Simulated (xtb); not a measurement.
xtb input:

```bash
xtb mol.xyz --gfn 2 --sp --chrg -1 --uhf 1
```
mol.xyz:
```
1

Se     0.00000000     0.00000000     0.00000000
```

### Question
Predict the final energy.

### Answer
-3.40328 Eh (GFN2-xTB).
